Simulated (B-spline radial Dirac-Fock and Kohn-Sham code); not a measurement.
## Subshell cross sections of U, photon energy 1850 eV

System: neutral uranium in the configuration [Rn] 5f3 6d1 7s2.

The run's input, task.json:

```json
{"items": [{
  "Z": 92,
  "q": 0,
  "cfg": [[1, 0, 2], [2, 0, 2], [2, 1, 6], [3, 0, 2], [3, 1, 6], [3, 2, 10], [4, 0, 2], [4, 1, 6], [4, 2, 10], [4, 3, 14], [5, 0, 2], [5, 1, 6], [5, 2, 10], [5, 3, 3], [6, 0, 2], [6, 1, 6], [6, 2, 1], [7, 0, 2]],
  "A": 238,
  "rrms": 5.8571,
  "do": ["binding", "quiet", "photo"],
  "hv": [82.1, 86.0, 124.0, 129.0, 307.0, 391.0, 522.0, 749.0, 1850.0, 2060.0, 3160.0, 4210.0, 4260.0, 5040.0, 7190.0, 19300.0, 20200.0, 24200.0, 26900.0, 27600.0, 36500.0, 47400.0, 53600.0, 140000.0]
}]}
```

Launch: `python xray_run.py task.json out`

Model: a relativistic central-field model (Hartree-Slater potential of the initial state, Latter tail, multipole expansion of the photon field, Dirac-Fock thresholds). Program: a radial B-spline solver. The asymmetry parameter β is from the dipole term alone. Kinetic energies are from the vacuum level. Open shells are spread statistically over j, without multiplet splitting.

```
subshell  electrons  binding (eV)  kinetic (eV)  σ (kb)     β
      4s          2        1454.8         395.2    21.7  1.55
   4p1/2          2        1288.3         561.7    21.2  0.96
   4p3/2          4        1057.2         792.8    82.4  1.08
   4d3/2          4         791.1        1058.9     116  0.88
   4d5/2          6         748.6        1101.4     171  1.12
   4f5/2          6         396.9        1453.1     157  1.01
   4f7/2          8         386.3        1463.7     199  1.01
      5s          2         333.4        1516.6    7.30  1.68
   5p1/2          2         266.7        1583.3    7.13  1.50
   5p3/2          4         212.8        1637.2    21.6  1.42
   5d3/2          4         112.1        1737.9    22.6  1.19
   5d5/2          6         104.0        1746.0    32.4  1.35
   5f5/2       1.29          6.34        1843.7    2.67  1.10
   5f7/2       1.71          5.59        1844.4    3.30  1.10
      6s          2         55.29        1794.7    1.61  1.70
   6p1/2          2         34.01        1816.0    1.35  1.56
   6p3/2          4         24.86        1825.1    3.59  1.47
   6d3/2        0.4          4.67        1845.3   0.165  1.23
   6d5/2        0.6          4.41        1845.6   0.213  1.38
      7s          2          5.24        1844.8   0.166  1.71
```

Branching ratios of the spin-orbit partners (statistical value in brackets): 4p 3.88 (2.00), 4d 1.48 (1.50), 4f 1.27 (1.33), 5p 3.02 (2.00), 5d 1.44 (1.50), 5f 1.24 (1.33), 6p 2.66 (2.00), 6d 1.29 (1.50).

Run: 11 s of CPU time on 1 thread of Intel(R) Xeon(R) Platinum 8488C (shared host), peak memory 0.55 GiB.

Values without a named source are computed, but for edge energies of neutral atoms, which are taken from tables.
